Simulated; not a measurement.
Q: The table gives one normalised radial function P(r) = r R(r) of Fr17+ in [Xe] 4f14 5d2 (r in bohr). Calculated with a radial shooting solver on a logarithmic mesh with Libxc functionals: scalar-relativistic Kohn-Sham, exchange-only LDA, spin-polarised, spherical densities, point nucleus; open shells are filled with parallel spins first (spin-orbit coupling, left out, can overturn this in heavy ions).

| r | P |
|---|---|
| 0.001936 | 0.0127 |
| 0.002541 | 0.0196 |
| 0.003336 | 0.0302 |
| 0.004343 | 0.0456 |
| 0.005701 | 0.0690 |
| 0.007483 | 0.1027 |
| 0.009744 | 0.1478 |
| 0.01279 | 0.2083 |
| 0.01679 | 0.2799 |
| 0.02186 | 0.3493 |
| 0.02869 | 0.3960 |
| 0.03766 | 0.3773 |
| 0.04904 | 0.2530 |
| 0.06437 | -0.0032 |
| 0.08449 | -0.3289 |
| 0.11 | -0.5436 |
| 0.1444 | -0.4366 |
| 0.188 | 0.0499 |
| 0.2468 | 0.6414 |
| 0.324 | 0.7540 |
| 0.4218 | 0.1356 |
| 0.5537 | -0.8346 |
| 0.7268 | -1.3607 |
| 0.9464 | -1.1316 |
| 1.242 | -0.5440 |
| 1.63 | -0.1427 |
| 2.123 | -0.0192 |
| 2.787 | -0.0010 |

Which n and l does it have? It may be an empty orbital.

A: n = 5, l = 1: the number of nodes gives n - l - 1 = 3, the rise at small r (about r^(l+1), flatter next to the nucleus through relativity) gives l, and the extent must fit the shell. The curve is that of 5p down; the table hardly tells the two spins apart. 5p down: eigenvalue -453.85 eV, 3 radial nodes at r = 0.0642, 0.184, 0.439 bohr, <r> = 0.791 bohr, 90 % of the charge inside 1.11 bohr.

Time and hardware: the calculation behind this took 0.27 s of wall time on one thread (processor not recorded).
